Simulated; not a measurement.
Values are calculated unless marked as measured or tabulated.
All-electron atom: the indium ion In2+ in [Kr] 4d10 5s1 (the NIST ground configuration). Level of theory: Dirac Kohn-Sham, PBEsol, spin-unpolarised, spherical densities, finite nucleus; Fermi nuclear charge, rms radius 4.6156 fm (a radial shooting solver on a logarithmic mesh with Libxc functionals).

Normalised radial functions P(r) = r R(r) (large component), r in bohr:

```
   r/bohr * 4d3/2 (the largest magnitude, 1, reaches the edge; | marks zero)
 0.005041                             *
 0.006724                             *
 0.008968                             *
  0.01196                             *
  0.01608                             *
  0.02145                             *
  0.02861                             |*
  0.03816                             |*
  0.05089                             | *
  0.06788                             |   *
  0.09053                             |     *
   0.1217                             |         *
   0.1623                             |            *
   0.2165                             |             *
   0.2888                             |          *
   0.3852                             |*
   0.5137                  *          |
   0.6907      *                      |
   0.9212  *                          |
    1.229     *                       |
    1.639             *               |
    2.186                    *        |
    2.915                          *  |
    3.919                            *|
    5.227                             *
    6.972                             *
    9.299                             *
```

4d3/2: eigenvalue -37.053 eV, 1 radial node at r = 0.399 bohr, <r> = 1.16 bohr, 90 % of the charge inside 1.81 bohr.

Run time: the run behind this took 0.18 s on one thread (processor not recorded).
